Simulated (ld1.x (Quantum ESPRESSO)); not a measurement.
PBE TM dataset for vanadium (V), scalar-relativistic all-electron reference.

The input file (ld1.x (Quantum ESPRESSO) 7.5):

```
&input
   title='V', zed=23., rel=1, dft='PBE', iswitch=3,
   config='[Ar] 3d3 4s2 4p0',
   nld=3, rlderiv=1.25, eminld=-7.0, emaxld=5.0, deld=0.02
 /
 &inputp
   pseudotype=2, tm=.true., lloc=2,
   nlcc=.true., rcore=0.55,
   file_pseudopw='V.UPF', file_wfcaegen='ae.wfc', file_wfcncgen='nc.wfc', file_beta='beta', file_chi='chi'
 /
3
3S  1  0   2.00   0.00  1.00  1.00  0.0
3P  2  1   6.00   0.00  0.85  0.85  0.0
3D  3  2   3.00   0.00  1.15  1.15  0.0
 &test
   configts(1)='3s2 3p6 3d3 4s2 4p0'
 /
```

Command:

```bash
ld1.x < V.in > V.out
```

The program printed (shortened: banner, matrices, multipoles, cross overlaps and the repeated all-electron block are left out):

```
Program LD1 v.7.5
     --------------------------- All-electron run ----------------------------

     V
     scalar relativistic calculation

     atomic number is 23.00
     dft =PBE   lsd =0 sic =0 latt =0  beta=0.20 tr2=1.0E-14
     Exchange-correlation= PBE
                           (   1   4   3   4   0   0   0)
     mesh =1181 r(mesh) = 100.93793 a.u. xmin = -7.00 dx = 0.01250
     1 Ry =  13.60569312 eV, c = 137.03599908

     n l     nl                  e(Ry)          e(Ha)          e(eV)
     1 0     1S 1( 2.00)      -394.2962      -197.1481     -5364.6728
     2 0     2S 1( 2.00)       -44.2933       -22.1466      -602.6404
     2 1     2P 1( 6.00)       -36.9815       -18.4907      -503.1587
     3 0     3S 1( 2.00)        -5.1622        -2.5811       -70.2352
     3 1     3P 1( 6.00)        -3.2370        -1.6185       -44.0412
     3 2     3D 1( 3.00)        -0.3796        -0.1898        -5.1645
     4 0     4S 1( 2.00)        -0.3456        -0.1728        -4.7020
     4 1     4P 1( 0.00)        -0.1061        -0.0531        -1.4439

     final scf error:  5.3E-15 reached in  29 iterations

     Etot =   -1898.012815 Ry,    -949.006408 Ha,  -25823.779905 eV

     Ekin =    1915.596250 Ry,     957.798125 Ha,   26063.014723 eV
     Encl =   -4517.437358 Ry,   -2258.718679 Ha,  -61462.866400 eV
     Eh   =     794.052679 Ry,     397.026339 Ha,   10803.637071 eV
     Exc  =     -90.224385 Ry,     -45.112193 Ha,   -1227.565299 eV

     normalization and overlap integrals

     s(1S/1S) =  1.000000  <r> =   0.0664  <r2> =    0.0059  r(max) =   0.0435
     s(2S/2S) =  1.000000  <r> =   0.3082  <r2> =    0.1123  r(max) =   0.2565
     s(2P/2P) =  1.000000  <r> =   0.2741  <r2> =    0.0926  r(max) =   0.2074
     s(3S/3S) =  1.000000  <r> =   0.9484  <r2> =    1.0380  r(max) =   0.8204
     s(3P/3P) =  1.000000  <r> =   1.0166  <r2> =    1.2187  r(max) =   0.8411
     s(3D/3D) =  1.000000  <r> =   1.4490  <r2> =    2.8547  r(max) =   0.8954
     s(4S/4S) =  1.000000  <r> =   3.3503  <r2> =   12.9900  r(max) =   2.7580
     s(4P/4P) =  1.000000  <r> =   4.7239  <r2> =   26.4989  r(max) =   3.6310

     ------------------------ End of All-electron run ------------------------

     --------------------- Generating NC pseudopotential ---------------------

      Generating local pot.: lloc=2, matching radius rcloc =   1.1500

      Computing core charge for nlcc:

       r > 0.56 : true rho core
       r < 0.56 : rho core = a sin(br)/r    a=  13.61  b=   4.86

      Integrated core pseudo-charge :   3.94

      Wfc   3S  rcut= 0.990  Using Troullier-Martins method

      Wfc   3P  rcut= 0.852  Using Troullier-Martins method

     ------------------- End of pseudopotential generation -------------------

     Computing logarithmic derivative in   1.24704
     Computing logarithmic derivative in   1.24704
     Computing the partial wave expansion
     R is outside the sphere for l=    0 j= 0.00
     R is outside the sphere for l=    1 j= 0.00
       no projector for channel:   2

     ---------------------- Testing the pseudopotential ----------------------

     V
     scalar relativistic calculation

     atomic number is 23.00   valence charge is 13.00
     dft =PBE   lsd =0 sic =0 latt =0  beta=0.20 tr2=1.0E-14
     mesh =1181 r(mesh) = 100.93793 xmin = -7.00 dx = 0.01250

     n l     nl             e AE (Ry)        e PS (Ry)    De AE-PS (Ry)
     1 0     3S   1( 2.00)       -5.16220       -5.16229        0.00009
     2 1     3P   1( 6.00)       -3.23697       -3.23701        0.00005
     3 2     3D   1( 3.00)       -0.37958       -0.37957       -0.00001
     2 0     4S   1( 2.00)       -0.34559       -0.35632        0.01073  !
     3 1     4P   1( 0.00)       -0.10613       -0.10604       -0.00008

     eps = 5.9E-15  iter = 16

     Etot =   -1898.012815 Ry,    -949.006408 Ha,  -25823.779905 eV
     Etotps =  -148.328979 Ry,     -74.164490 Ha,   -2018.118573 eV

     Ekin =      64.686730 Ry,      32.343365 Ha,     880.107804 eV
     Encl =    -335.769123 Ry,    -167.884561 Ha,   -4568.371646 eV
     Ehrt =     116.296037 Ry,      58.148018 Ha,    1582.288187 eV
     Ecxc =     -23.196558 Ry,     -11.598279 Ha,    -315.605253 eV
     (Ecc =      -4.897126 Ry,      -2.448563 Ha,     -66.628800 eV)
     Epseu=      29.653935 Ry,      14.826967 Ha,     403.462337 eV

     ---------------------- End of pseudopotential test ----------------------
```

ld1.x takes every shell without a wave as core, so the model core holds the 4s electrons as well and exchange and correlation see them twice. This cancels in the reference configuration, but the file is broken for other ones, and its errors say nothing about a proper core correction.

Generation and configuration tests took about 2 s on one core of a shared server CPU.
